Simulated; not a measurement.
Results of a calculation; reference values are marked as such.
Bk I, configuration [Rn] 5f9 7s1 6f1 (not the ground configuration). Code: a radial shooting solver on a logarithmic mesh with Libxc functionals. Model: Dirac Kohn-Sham, LDA (Slater exchange, Perdew-Wang correlation), spin-unpolarised, spherical densities, finite nucleus; open shells fill j = l - 1/2 first; Fermi nuclear charge, rms radius 5.82 fm (estimated from 0.836 A^(1/3) + 0.57 fm). Some entries of the table are withheld. Estimate them.

orbital,occ.,eigenvalue (eV),<r^2> (bohr^2)
1s1/2,2,-131608.4,0.0002252
2s1/2,2,-25092.13,0.003285
2p1/2,2,-24280.25,0.002231
2p3/2,4,-19289.34,0.003389
3s1/2,2,-6442.557,0.02130
3p1/2,2,-6063.474,0.01899
3p3/2,4,-4897.751,0.02504
3d3/2,4,-4293.371,0.01865
3d5/2,6,-4064.091,0.02025
4s1/2,2,-1692.606,0.09767
4p1/2,2,-1517.407,0.09659
4p3/2,4,-1205.166,0.1230
4d3/2,4,(1),0.1206
4d5/2,6,(2),0.1287
4f5/2,6,-500.7250,0.1186
4f7/2,8,-485.3933,0.1225
5s1/2,2,-387.2237,0.4051
5p1/2,2,-316.0155,0.4341
5p3/2,4,-236.9950,0.5540
5d3/2,4,-132.2861,0.6815
5d5/2,6,-120.5415,0.7322
6s1/2,2,-58.8950,1.989
6p1/2,2,-38.0463,2.507
6p3/2,4,-25.8865,3.523
5f5/2,6,(3),1.880
7s1/2,1,-7.7575,14.61
5f7/2,3,(4),2.065
6f5/2,1,-0.4327,315.2
6f7/2,0,-0.4324,315.6

Answer. 
(1) 4d3/2 eigenvalue (eV): -925.6399
(2) 4d5/2 eigenvalue (eV): -869.3006
(3) 5f5/2 eigenvalue (eV): -9.0176
(4) 5f7/2 eigenvalue (eV): -7.5655

The run behind this took 0.22 s (wall time) on one thread (processor not recorded).
